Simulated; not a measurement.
All-electron atom: Bi4+ in [Xe] 4f14 5d10 6s1. All-electron calculation, Dirac Kohn-Sham, PBE, spin-unpolarised, spherical densities, point nucleus. Program: a radial shooting solver on a logarithmic mesh with Libxc functionals.

X-ray form factor f0, the Fourier transform of the density (f0(0) = 79):

sin(theta)/lambda (1/angstrom),f0 (electrons)
0.05,78.348
0.1,76.487
0.15,73.671
0.2,70.232
0.25,66.492
0.3,62.708
0.4,55.631
0.5,49.608
0.6,44.621
0.8,36.853
1,30.807
1.25,24.821
1.5,20.449
2,15.523

Cost: the calculation behind this needed 0.23 s on one thread of Arm Neoverse N1. The host was shared with other jobs.
